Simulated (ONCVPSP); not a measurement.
What the settings do to the ONCV potential of thorium

Base potential:

| Quantity | Value |
| --- | --- |
| Element | Th (Z = 90) |
| Generator | ONCVPSP 4.0.1 |
| Type | optimised norm-conserving Vanderbilt (ONCV) |
| Functional | Wu-Cohen |
| Relativity | scalar-relativistic |
| Frozen core | [Xe] 4f14 5d10 |
| Valence charge | 12 |
| Reference configuration | 6s2 6p6 6d2 7s1.5 7p0.5 |
| Partial waves | 6s+7s: rc 2.25 bohr, ncon 4, nbas 8, qcut 4.5 1/bohr, 2 projectors; 6p+7p: rc 3.30 bohr, ncon 4, nbas 7, qcut 4.4 1/bohr, 2 projectors; 6d: rc 4.00 bohr, ncon 3, nbas 8, qcut 4.5 1/bohr, 2 projectors, debl 1.3 Ha; f scattering state at 0.22 Ha: rc 3.45 bohr, ncon 5, nbas 9, qcut 3.7 1/bohr, 2 projectors, debl 2.7 Ha |
| Local potential | polynomial inside 1.75 bohr (lpopt 1, dvloc0 -1 Ha) |
| Core correction | Teter function, fcfact 1.75, rcfact 1.15 |

In the f channel the program set the typed energies aside and used -0.164, 2.536 Ha.

All-electron outer shells of the reference configuration (Wu-Cohen, scalar-relativistic, ld1.x):

```csv
shell,level (eV),outermost node (bohr),outermost maximum (bohr)
5d,-91.53,0.44,0.83
6s,-46.61,0.81,1.40
6p,-24.00,0.92,1.67
7s,-4.88,1.82,3.49
6d,-3.63,1.13,2.43
7p,-1.54,2.26,4.77
```

Cutoffs, loose and tight: the cutoffs (Ha) at which the residual kinetic energy of the hardest occupied pseudo-wave falls to 1 and 0.1 mHa per electron. They do not see the model core or the augmentation charge, which bear on the density cutoff. Test errors are all-electron minus pseudo excitation energies from the reference, over the configurations 6s2 6p6 6d2 7s2 7p0; 6s2 6p6 6d2 7s1 7p0; 6s2 6p6 6d2 7s0 7p0; 6s2 6p6 6d1 7s2 7p1. A dash means not determined; rows that change the core or the reference have their own tests.

For the base: The cutoffs count occupied waves only; projector 2 of the f channel, the hardest unoccupied one, needs 36 Ha at the loose tolerance.

| change | outcome | cutoff, loose | cutoff, tight | bound ghosts | GHOST(+) flags above zero | largest test error (meV) |
| --- | --- | --- | --- | --- | --- | --- |
| base | generated, projector energies reset by the program | 8.7 Ha | 13 Ha | none | s | -12 |
| core correction Teter function, fcfact 1.75, rcfact 1.76 | generated, projector energies reset by the program | 8.7 Ha | 13 Ha | none | s | -7.9 |
| d: debl 3.4 | generated, projector energies reset by the program | 8.7 Ha | 13 Ha | none | s | -11 |
| local potential polynomial inside 1.75 bohr (lpopt 1, dvloc0 4 Ha) | generated, projector energies reset by the program | 8.7 Ha | 13 Ha | none | s | -12 |
| local potential polynomial inside 1.40 bohr (lpopt 4, dvloc0 0 Ha) | generated, projector energies reset by the program | 8.7 Ha | 13 Ha | none | s, p | -12 |
| d: rc 5.84 | generated, projector energies reset by the program | 8.7 Ha | 13 Ha | none | s, d | -48 |

(1) What comes out with this change to the base: s: rc 1.84?

Answers

(1) outcome: generated, projector energies reset by the program; cutoff, loose: 18 Ha; cutoff, tight: 49 Ha; bound ghosts: none; GHOST(+) flags above zero: s; largest test error (meV): -9.7.

Run times: 7 timed runs behind this took 8.5 to 9.3 s of wall time each (median 8.6 s), on one thread (processor not recorded).
